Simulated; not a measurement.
Isoelectronic series with 32 electrons, all held in the configuration [Ar] 3d10 4s2 4p2, which need not be the ground one along the series. Method: non-relativistic Kohn-Sham, PBE, spin-polarised, spherical densities, point nucleus; open shells are filled with parallel spins first (spin-orbit coupling, left out, can overturn this in heavy ions); computed with a radial shooting solver on a logarithmic mesh with Libxc functionals. Total energies (hartree) and orbital eigenvalues (hartree) (* marks an orbital that is empty in some or all of the ions):

| ion | E (hartree) | 4p down* | 4p up | 4s down |
|---|---|---|---|---|
| Ge | -2076.66022 | -0.10786 | -0.16357 | -0.38313 |
| Zr8+ | -3522.06989 | -5.12385 | -5.26177 | -5.96047 |
| Cd16+ | -5369.96997 | -14.55776 | -14.75847 | -15.92884 |
| Ba24+ | -7618.7970 | -28.10309 | -28.36317 | -30.00453 |
| Gd32+ | -10268.0937 | -45.69847 | -46.01659 | -48.12952 |
| Hf40+ | -13317.6644 | -67.32109 | -67.69660 | -70.28175 |
| Hg48+ | -16767.4097 | -92.96030 | -93.39280 | -96.45074 |
| Ra56+ | -20617.2733 | -122.6104 | -123.0996 | -126.6308 |
| Cm64+ | -24867.2208 | -156.2680 | -156.8138 | -160.8186 |
| Rf72+ | -29517.2302 | -193.9310 | -194.5333 | -199.0120 |
| Cn80+ | -34567.2864 | -235.5981 | -236.2568 | -241.2095 |

Timing: 11 timed runs behind this needed 0.12 to 2.7 s of wall time each (median 0.13 s), on one thread of Arm Neoverse V2. The hosts were shared with other jobs, which can slow a run.
